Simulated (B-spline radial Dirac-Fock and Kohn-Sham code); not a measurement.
# Bh⁴⁺: non-radiative channels of the 3p1/2 vacancy

System: the Bh⁴⁺ ion, configuration [Rn] 5f14 6d3 (predicted ground configuration).

Level of theory: a relativistic independent-particle model: LDA orbitals of the hole state, radiative multipoles to third order, Auger rates from the Coulomb interaction with a continuum orbital, Dirac-Fock energies; an atomic code on a B-spline grid. Kinetic energies are configuration averages from the vacuum level; the two-hole energies are estimated from single-hole states.

| transition | kinetic energy (eV) | width (meV) | share (%) |
| --- | --- | --- | --- |
| M2-M4N1 | 77.22 | 823 | 4.8 |
| M2-M4N2 | 306.6 | 880 | 5.1 |
| M2-M3N4 | 496.8 | 223 | 1.3 |
| M2-M3N5 | 594.4 | 332 | 1.9 |
| M2-M5N2 | 663.0 | 988 | 5.8 |
| M2-M4N3 | 876.9 | 311 | 1.8 |
| M2-M3N6 | 1059.5 | 435 | 2.5 |
| M2-M3N7 | 1088.4 | 318 | 1.9 |
| M2-M4N4 | 1232.4 | 277 | 1.6 |
| M2-M4N5 | 1327.3 | 670 | 3.9 |
| M2-M4N6 | 1796.8 | 2580 | 15.1 |
| M2-M4N7 | 1821.8 | 4130 | 24.2 |
| M2-M4O1 | 2014.3 | 225 | 1.3 |
| M2-M4O2 | 2115.2 | 195 | 1.1 |
| M2-M5N6 | 2150.7 | 185 | 1.1 |
| M2-M4O5 | 2442.6 | 151 | 0.9 |
| M2-M5O2 | 2471.9 | 160 | 0.9 |
| M2-M4O6 | 2618.8 | 311 | 1.8 |
| M2-M4O7 | 2622.8 | 515 | 3.0 |
| M2-N2N3 | 4373.3 | 171 | 1.0 |
| M2-N2N4 | 4733.8 | 177 | 1.0 |
| M2-N2N5 | 4822.9 | 267 | 1.6 |
| M2-N2N7 | 5316.1 | 170 | 1.0 |
| M2-N6N7 | 6799.1 | 173 | 1.0 |

Coster-Kronig rates are the weakest part of this model and often come out 1.5 to 2.5 times too large. The listed channels hold 86 % of the non-radiative rate. Summed by principal shells, of 17.1 eV in all: MMN 74.0 %, MMO 12.7 %, MNN 8.5 %, MNO 3.1 %, MMP 1.0 %, MNP 0.3 %.

Values without a named source are computed, but for edge energies of neutral atoms, which are taken from tables.
